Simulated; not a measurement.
The numbers below are computed, except where a source is named.
Spin polarisation of the 5s1 shell in Sn3+. Start: [Kr] 4d10 5s(up 0.5, down 0.5); electrons of 5s are moved from spin down to spin up, other shells keep equal spins. Level of theory: scalar-relativistic Kohn-Sham, SCAN, spin-polarised, spherical densities, finite nucleus; meta-GGA in the generalised Kohn-Sham scheme; Fermi nuclear charge, rms radius of each element as measured or else 0.836 A^(1/3) + 0.57 fm (a radial shooting solver on a logarithmic mesh with Libxc functionals). Estimate the energy gained and the exchange splitting at a moment of 0.75 Bohr magnetons.

Answer. At moment 0.75 the spin-polarisation energy is -0.404 eV and the 5s exchange splitting 2.073 eV, that is 2.764 eV per Bohr magneton; E = -I m^2/4 would give I = 2.871 eV.

Timing: of two timed runs behind this, the shorter needed 0.21 s of wall time and the longer 0.23 s, on one thread (processor not recorded).
